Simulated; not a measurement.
Valence configurations of Bh I (all share [Rn]). Calculated with a radial shooting solver on a logarithmic mesh with Libxc functionals: Dirac Kohn-Sham, PBEsol, spin-unpolarised, spherical densities, point nucleus; open shells fill j = l - 1/2 first. Energies are relative to 5f14 6d5 7s2; eigenvalues in eV.

| valence | E (eV) | e(5f5/2) | e(5f7/2) | e(6d3/2) | e(6d5/2) | e(7p1/2) |
|---|---|---|---|---|---|---|
| 5f14 6d5 7s2 | 0.000 | -36.886 | -32.807 | -5.023 | -3.436 | - |
| 5f14 6d4 7s2 7p1 | 1.607 | -39.320 | -35.239 | -6.762 | - | -3.037 |
| 5f14 6d5.5 7s1.5 | 1.883 | -36.370 | -32.292 | -4.723 | -3.174 | - |
| 5f14 6d6 7s1 | 3.812 | -35.897 | -31.820 | -4.453 | -2.940 | - |
| 5f13.5 6d5.5 7s2 | 15.282 | -39.764 | -35.621 | -5.570 | -3.863 | - |
| 5f13 6d6 7s2 | 31.760 | -42.649 | -38.441 | -6.112 | -4.286 | - |
| 5f13 6d5 7s2 7p1 | 34.200 | -45.240 | -41.030 | -7.998 | -6.035 | -3.153 |
| 5f13 6d6 7s1.5 7p0.5 | 34.372 | -43.283 | -39.075 | -6.659 | -4.807 | -2.610 |
| 5f13 6d6 7s1 7p1 | 37.029 | -43.889 | -39.681 | -7.177 | -5.299 | -2.919 |
| 5f13 6d6 7p2 | 42.468 | -45.036 | -40.828 | -8.142 | -6.217 | -3.481 |

NIST lists [Rn] 5f14 6d5 7s2 as the ground configuration; this level of theory agrees among the configurations tried. The energies are those of spherical spin-averaged densities, not of single terms.

Cost: 10 timed runs behind this needed 0.32 to 0.34 s of wall time each (median 0.33 s), on one thread (processor not recorded).
